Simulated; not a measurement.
HFGeO, SMILES `[OH][Ge][F]` (charge 0, multiplicity 3).

Cartesian coordinates (Å):
```xyz
4

O     -1.0159     0.1222     0.4096
Ge     0.5915     0.6412    -0.2540
F      1.9430    -0.4291     0.1238
H     -1.5185    -0.3343    -0.2795
```
Charge 0, spin multiplicity 3.

Task: Give the CASSCF energy and the corrected energy for frozen-core fic-MRCISD+Q@CASSCF(2e,2o)/cc-pVTZ // B3LYP-D3(BJ)/def2-TZVP.

Result: 
For a triplet with two electrons in two orbitals the natural occupations are 1.00, 1.00 by construction, and CASSCF is the same as ROHF. The CASSCF energy comes out as -2250.3291 Ha. With 11 core orbitals frozen, the corrected energy is -2250.9761 Ha and the weight of the reference is 0.895.
